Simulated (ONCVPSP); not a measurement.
**Plane-wave convergence, ONCV potential for francium**

Fr, optimised norm-conserving Vanderbilt (ONCV), made with ONCVPSP 4.0.1 (revPBE, scalar-relativistic). Core [Xe] 4f14 5d10, reference 6s2 6p6 7s0.5 7p0.5. Waves: 6s+7s: rc 3.20 bohr, ncon 4, nbas 9, qcut 4.2 1/bohr, 2 projectors; 6p+7p: rc 4.00 bohr, ncon 4, nbas 8, qcut 3.8 1/bohr, 2 projectors; d scattering state at 0.29 Ha: rc 4.25 bohr, ncon 4, nbas 7, qcut 2.2 1/bohr, 2 projectors, debl 3.7 Ha. Local part: polynomial inside 2.40 bohr (lpopt 5, dvloc0 0 Ha). Core correction: Teter function, fcfact 5.25, rcfact 1.4.

In the d channel the program set the typed energies aside and used 0.050, 3.750 Ha.

**Question.** For each optimised wave give the share of its norm inside rc, the residual kinetic energy above qcut (Ha) and the cutoffs (Ha) for errors of 10, 1, 0.1 and 0.01 mHa per electron.

**Answer.**

```
         wave  norm inside rc  residual KE  10 mHa  1 mHa  0.1 mHa  0.01 mHa
           6s           0.981      1.2e-07     1.8    4.8      6.2       7.1
           7s           0.091      2.3e-07     1.3    4.3      6.1       7.2
           6p           0.969      1.8e-09     2.4    3.4      4.2       4.9
           7p           0.036      6.9e-08     1.2    2.2      3.2       3.9
d projector 1           0.223      4.3e-04     1.3    2.2      4.7       8.7
d projector 2           0.215      6.3e-01     7.3    9.3     12.1      18.0
```

The occupied waves need 4.8 Ha and 6.2 Ha for 1 and 0.1 mHa. Note: no bound ghost flagged; GHOST(+) flagged for d at 80.9 eV.

Timing: the ONCVPSP run behind this took 7.7 s (wall time) on one thread (processor not recorded).
